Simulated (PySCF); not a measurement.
C5H6O2, SMILES O1[C@H](C=C1)C(C)=O. Atoms are numbered in the order given.

```xyz
13

C     -1.4683    -1.1581     0.3049
C     -0.9405     0.2230     0.5582
O     -1.3897     0.9781     1.3846
C      0.2592     0.6699    -0.2602
C      1.5984     0.2341     0.2897
C      1.7146    -0.4861    -0.8364
O      0.5223    -0.1522    -1.4277
H     -0.6502    -1.8935     0.3365
H     -2.2322    -1.4001     1.0537
H     -1.8984    -1.2096    -0.7071
H      0.1549     1.7296    -0.5397
H      2.1675     0.4322     1.1924
H      2.4176    -1.1626    -1.3275
```

The structure is a stationary point at PBE0-D3(BJ)/def2-SVP. The structure was generated by enumeration; whether it is a known compound was not checked. Other conformers were not sampled.

Two levels are set side by side: PBE/pcSseg-1 (PySCF) and KT2/pcSseg-1 (PySCF). GIAO shifts against H2O (¹⁷O), TMS (¹H), TMS (¹³C) at the same level; non-relativistic, no solvent, atoms listed together averaged. Differences are taken from unrounded values.

```tsv
quantity	KT2	PBE	PBE minus KT2
δ(¹³C) of C1 (ppm)	25.0	26.9	1.9
δ(¹³C) of C2 (ppm)	196.9	208.9	12.0
δ(¹⁷O) of O3 (ppm)	619.3	667.8	48.6
δ(¹³C) of C4 (ppm)	96.9	99.7	2.8
δ(¹³C) of C5 (ppm)	107.5	112.6	5.1
δ(¹³C) of C6 (ppm)	160.3	166.7	6.4
δ(¹⁷O) of O7 (ppm)	200.5	211.7	11.3
δ(¹H) of H11 (ppm)	5.66	5.65	-0.01
δ(¹H) of H12 (ppm)	5.98	6.03	0.05
δ(¹H) of H13 (ppm)	7.39	7.36	-0.03
```

Rough cost on one machine, each run with all the roots and properties that it gave: KT2 against PBE within a factor of 2.
